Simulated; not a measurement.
All values below come from an electronic-structure code with CAM-B3LYP/cc-pVTZ // PBE0-D3(BJ)/def2-TZVP.

Input:
```yaml
crystal:
  periodic: [false, false, false]
  atoms:
    - { symbol: B, position_ang: [-0.575202, -0.046192, 0.000204] }
    - { symbol: C, position_ang: [0.872779, -0.456881, 0.006886] }
    - { symbol: F, position_ang: [1.938505, 0.272699, -0.002315] }
    - { symbol: H, position_ang: [-1.410229, -0.893114, 0.011263] }
    - { symbol: H, position_ang: [-0.825853, 1.123488, -0.016039] }
basis:
  gaussian: { orbitals: cc-pVTZ }
hamiltonian:
  xc: cam_b3lyp
magnetization:
  spin_polarized: true
  initial_magnetization: 2
```

Output:

```
WARN dft: RAYON_NUM_THREADS=2 ignored (pool sized by the plan → 2); use --threads N
Functional definition: CAM-B3LYP
642 factors; their error is unknown
159 factors; integrals over basis functions are off by at most 1.6e-5 eV
mean field evaluation 1: about -4457.5443 eV, gradient 1.4e1 eV
mean field evaluation 2: about -4458.4223 eV, gradient 6.6e0 eV
mean field evaluation 4: about -4458.6863 eV, gradient 9.8e-1 eV
mean field evaluation 8: about -4458.6940 eV, gradient 5.9e-2 eV
mean field evaluation 16: about -4458.6847 eV, gradient 7.5e-5 eV
mean field -4458.68473387 eV, -163.8536417647 hartree, gradient 7.5e-5 eV, S^2 2.004064; 0 other end points of the search recorded, 0 dependent functions left out
reference -4458.68483027 eV, -163.8536453075 hartree; 12, 10 occupied and 106, 108 virtual orbitals, 642 factors
Total energy: -4458.68483027 eV, -163.8536453075 hartree
```
